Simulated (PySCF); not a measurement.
Gas-phase reaction: SnF₃ + F + 2 HO₂ → SnH₂ + 4 FO

Energies from PySCF, thermal terms from the rigid-rotor harmonic-oscillator model, ideal gas at 1 bar. † marks an energy on the PBE0/def2-TZVP geometry and frequencies. MP2 and CCSD(T) freeze the core. Open shells (unrestricted): SnF₃ (multiplicity 2), F (multiplicity 2, electronic degeneracy 6), HO₂ (multiplicity 2), FO (multiplicity 2, electronic degeneracy 4); the rest are closed-shell singlets. Spin-orbit splitting is ignored; it lowers the true energy and changes the entropy of F, FO. B3LYP is the form with VWN-RPA correlation. Sn: scalar-relativistic def2 core potential, no spin-orbit coupling. SnF₃, SnH₂: computed as isolated molecules; such fragments, hydroxides, amides, oligomers or adducts are transient or little studied in the gas. MP2 isn't extrapolated to the basis-set limit; its ΔH°(298 K) is 1320.4 kJ in def2-SVP and 1348.9 kJ in def2-TZVPP. CCSD(T) isn't extrapolated to the basis-set limit; its ΔH°(298 K) is 1203.9 kJ in def2-SVP and 1250.2 kJ in def2-TZVPP. The harmonic model lacks anharmonicity and excited electronic states, which grow with temperature; levels with a mode under 35 cm⁻¹ are left out.

```csv
level,"ΔE electronic, kJ","ΔH°(298 K), kJ","ΔS°(298 K), J/K","ΔG°(600 K), kJ"
B3LYP/def2-TZVP†,1245,1212,163,1114
CCSD(T)/def2-SVP†,1237,1204,163,1106
M06-2X/def2-TZVP†,1368,1334,163,1237
MP2/def2-SVP†,1354,1320,163,1223
MP2/def2-TZVPP†,1382,1349,163,1251
PBE0/def2-QZVP†,1291,1258,163,1160
r2SCAN/def2-TZVP†,1277,1244,163,1146
```
ΔH° is lowest at CCSD(T)/def2-SVP† and highest at MP2/def2-TZVPP†. No reference value is set beside these.
